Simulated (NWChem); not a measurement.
```tsv
	SMILES	formula	geometry optimised at
A	[OH][Al]([OH])[SiH3]	AlSiH5O2	PBE0/def2-SVP
B	C[O][Pb][NH2]	CH5NOPb, singlet	PBE0/def2-SVP
C	C#C/C=C\F	C4H3F	PBE0/def2-SVP
D	CO[Si]N	CH5NOSi, singlet	PBE0/def2-SVP
```

### Question
Rank by vertical ionisation energy (ΔSCF), lowest first, as NWChem gives it at PBE/def2-SVP; def2 core potentials past Kr. Flexible species stand in one conformer each, which need not be the lowest.

### Answer
B (8.17 eV), D (8.86 eV), C (9.09 eV), A (9.86 eV)
